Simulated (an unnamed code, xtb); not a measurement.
# Isomers of C4H5Ga in order of energy

4 gas-phase structures of C4H5Ga, found in a search over its isomers (lower ones may exist). Each was relaxed with GFN2-xTB:

A. `C1=[CH][GaH][CH]=C1`, a singlet
B. a singlet given by its coordinates
C. a singlet given by its coordinates
D. `C=[C]1C=[CH][GaH]1`, a singlet

C (Å):

```xyz
10

C     1.2378    0.2402   -0.6099
C    -0.0900    0.1536   -0.0724
C    -0.7208    1.0027    0.7299
C     2.1830   -0.6968   -0.3388
Ga   -0.1869   -1.9549   -0.6452
H     1.3808    0.8956   -1.4661
H    -1.7454    0.8290    1.0335
H    -0.2640    1.8990    1.1388
H     3.1413   -0.6889   -0.8357
H     2.1436   -1.2463    0.5982
```

Close contacts (Å): C1–C2 1.44, C1–C4 1.36, C2–C3 1.33, C2–Ga5 2.19, C1–H6 1.09, C3–H7 1.08, C3–H8 1.09, C4–H9 1.08, C4–H10 1.09.

B (Å):

| atom | x (Å) | y (Å) | z (Å) |
| --- | --- | --- | --- |
| C | -0.2523 | 0.3248 | -0.4654 |
| C | 0.5736 | 1.1153 | 0.2411 |
| C | 1.6458 | 0.0859 | 0.3723 |
| C | 0.7740 | -0.7555 | -0.6184 |
| Ga | 0.8215 | -0.7514 | 2.1993 |
| H | -1.2516 | 0.4258 | -0.8585 |
| H | 0.4904 | 2.1334 | 0.6009 |
| H | 2.6364 | 0.3696 | 0.0049 |
| H | 1.1959 | -0.8257 | -1.6185 |
| H | 0.4740 | -1.7688 | -0.2945 |

Close contacts (Å): C1–C2 1.34, C1–C4 1.50, C2–C3 1.49, C3–C4 1.57, C3–Ga5 2.17, C1–H6 1.08, C2–H7 1.08, C3–H8 1.09, C4–H9 1.09, C4–H10 1.11.

Problem. Which do you expect lowest at r2SCAN-D4/def2-SVP, and how would the others follow?

Solution. Calculated order at r2SCAN-D4/def2-SVP: A (0.0), C (4.7), B (11.7), D (14.0) kcal/mol.

Energies above the lowest of each column, in kcal/mol; the last columns are at B3LYP/6-31G* geometries (a dash: not run or not comparable):

| structure | GFN2-xTB | HF/STO-3G | r2SCAN-D4/def2-SVP | B3LYP/6-31G* | CCSD(T)/def2-SVP + ΔMP2/def2-TZVPP |
| --- | --- | --- | --- | --- | --- |
| A | 22.0 | 0.0 | 0.0 | 9.2 | 0.0 |
| C | 3.9 | 50.0 | 4.7 | 0.0 | 0.7 |
| B | 0.0 | 38.8 | 11.7 | 13.1 | 12.5 |
| D | 33.1 | 24.8 | 14.0 | 20.6 | – |

CCSD(T)/def2-SVP + ΔMP2/def2-TZVPP puts A lowest of those it was run on, with C within 1 kcal/mol; GFN2-xTB picks B. Some further structures that were screened fall inside this span and aren't listed. Frequencies (B3LYP/6-31G*) were run for A, B, C alone. ΔMP2 is the change of the MP2 energy from the smaller to the larger basis.

Over these structures GFN2-xTB departs from r2SCAN-D4/def2-SVP by 13.3 kcal/mol on average once a common shift is removed. The r2SCAN-D4/def2-SVP energy: about 1.4 s on a shared host (unnamed code, xtb 6.7.1 (Pople sets with spherical d functions)).

Hardware for the timed run behind this: 2 threads of Intel Xeon Platinum 8488C (Sapphire Rapids). The machine was shared with other jobs. The unnamed code was a development build.
